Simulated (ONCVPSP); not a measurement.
revPBE ONCV dataset for Pd, scalar-relativistic all-electron reference.

ONCVPSP 4.0.1 was run on this input:

```
# ATOM AND REFERENCE CONFIGURATION
# atsym  z   nc   nv     iexc    psfile
  Pd 46.00    6    3  -102130      upf
#
#   n    l    f
    1    0    2.00
    2    0    2.00
    2    1    6.00
    3    0    2.00
    3    1    6.00
    3    2   10.00
    4    0    2.00
    4    1    6.00
    4    2   10.00
#
# PSEUDOPOTENTIAL AND OPTIMIZATION
# lmax
    2
#
#   l,   rc,      ep,       ncon, nbas, qcut
    0    1.30    0.00    3    8   11.60
    1    1.05    0.00    4    8    6.90
    2    1.40    0.00    3    6    6.50
#
# LOCAL POTENTIAL
# lloc, lpopt,  rc(5),   dvloc0
    4    5    1.00    4.00
#
# VANDERBILT-KLEINMAN-BYLANDER PROJECTORs
# l, nproj, debl
    0    1    3.90
    1    2    0.80
    2    2    1.80
#
# MODEL CORE CHARGE
# icmod, fcfact, rcfact
    3    5.00    1.40
#
# LOG DERIVATIVE ANALYSIS
# epsh1, epsh2, depsh
   -5.00    5.00    0.04
#
# OUTPUT GRID
# rlmax, drl
    6.00    0.01
#
# TEST CONFIGURATIONS
# ncnf
    4
# nvcnf
#   n    l    f
    3
    4    0    2.00
    4    1    6.00
    4    2    9.00
#
    3
    4    0    2.00
    4    1    6.00
    4    2    8.00
#
    3
    4    0    2.00
    4    1    6.00
    4    2    7.00
#
    3
    4    0    2.00
    4    1    5.00
    4    2   10.00
#
```

Command:

```bash
oncvpsp.x < Pd.dat > Pd.out
```

The program printed (shortened: citation, most of the input echo, consistency checks and plot data are left out):

```
ONCVPSP  (Optimized Norm-Conservinng Vanderbilt PSeudopotential)
scalar-relativistic version 4.0.1

#   n    l    f        energy (Ha)
    1    0    2.00    -8.8813285E+02
    2    0    2.00    -1.2966427E+02
    2    1    6.00    -1.1623649E+02
    3    0    2.00    -2.3374507E+01
    3    1    6.00    -1.8961306E+01
    3    2   10.00    -1.1957138E+01
    4    0    2.00    -3.1322868E+00
    4    1    6.00    -1.8781409E+00
    4    2   10.00    -1.4540163E-01

Reference configufation results
  iterations    28
  all-electron total energy (Ha)   -5.04611235D+03

Begin loop to  construct optimized pseudo wave functions
and semi-local pseudopoentials for all angular momenta

Calculating optimized projector #   1

 for l=   0

    Fraction of norm inside rc  0.865386
    Optimizing pswf for qcut=  11.60 a_B^-1,  ecut=  67.24 Ha
    Residual kinetic energy error=  3.54D-08 Ha
 ERROR pspot:  first pseudo wave function has node,          program will stop
 ERROR pspot: try changing psp parameters for this l
```

The run stopped because the optimised pseudo-wave of the first projector has a node, so the radial equation cannot be inverted for a potential.

The run took about 0.21 s on one core of a shared server CPU.
